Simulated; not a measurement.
Hf III, 70 electrons, occupied as [Kr] 4d10 4f14 5s2 5p5 5d2 6d1 (not the ground configuration). Method: Dirac Kohn-Sham, PBE, spin-unpolarised, spherical densities, point nucleus; open shells are shared between the two j in proportion to 2j + 1; computed with a radial shooting solver on a logarithmic mesh with Libxc functionals.

Normalised radial functions P(r) = r R(r) (large component), r in bohr:

```
   r/bohr * 4f7/2, o 5d5/2, + 6d5/2 (the largest magnitude, 1.23, reaches the edge; | marks zero, & curves that meet)
 0.001825                             &
 0.002142                             &
 0.002513                             &
  0.00295                             &
 0.003461                             &
 0.004062                             &
 0.004767                             &
 0.005594                             &
 0.006564                             &
 0.007703                             &
  0.00904                             &
  0.01061                             &
  0.01245                             &
  0.01461                             &
  0.01714                             &
  0.02012                             &
  0.02361                             &
  0.02771                             &o
  0.03251                             &o
  0.03816                             &o
  0.04478                             *+o
  0.05255                             *+o
  0.06166                             |& o
  0.07236                             |& o
  0.08492                             | & o
  0.09965                             | +* o
    0.116                             | +  &
   0.1361                             | +  o *
   0.1598                             | + o    *
   0.1875                             |+o         *
     0.22                             &               *
   0.2582                          o +|                  *
    0.303                        o  + |                      *
   0.3556                      o   +  |                        *
   0.4172                     o    +  |                          *
   0.4896                      o    + |                          *
   0.5746                         o  +|                         *
   0.6743                             &                      *
   0.7913                             | +  o              *
   0.9286                             |   +    o       *
     1.09                             |    +       &
    1.279                             |     +   *     o
    1.501                             |     +*         o
    1.761                             |    &           o
    2.067                             | +*           o
    2.425                             + *          o
    2.846                         +   |*        o
     3.34                      +      *      o
    3.919                   +         *   o
    4.599                  +          * o
    5.397                  +          *o
    6.334                    +        &
    7.433                      +      &
    8.723                         +   &
    10.24                           + &
    12.01                            +&
     14.1                             &
    16.54                             &
```

4f7/2: eigenvalue -40.532 eV, 0 radial nodes, <r> = 0.675 bohr, 90 % of the charge inside 1.14 bohr. 5d5/2: eigenvalue -22.600 eV, 2 radial nodes at r = 0.222, 0.670 bohr, <r> = 1.93 bohr, 90 % of the charge inside 2.95 bohr. 6d5/2: eigenvalue -8.403 eV, 3 radial nodes at r = 0.221, 0.661, 2.37 bohr, <r> = 5.25 bohr, 90 % of the charge inside 7.46 bohr.

Time and hardware: the calculation behind this took 0.2 s (wall time) on one thread of Arm Neoverse V2. The host was shared with other jobs, which can slow a run.
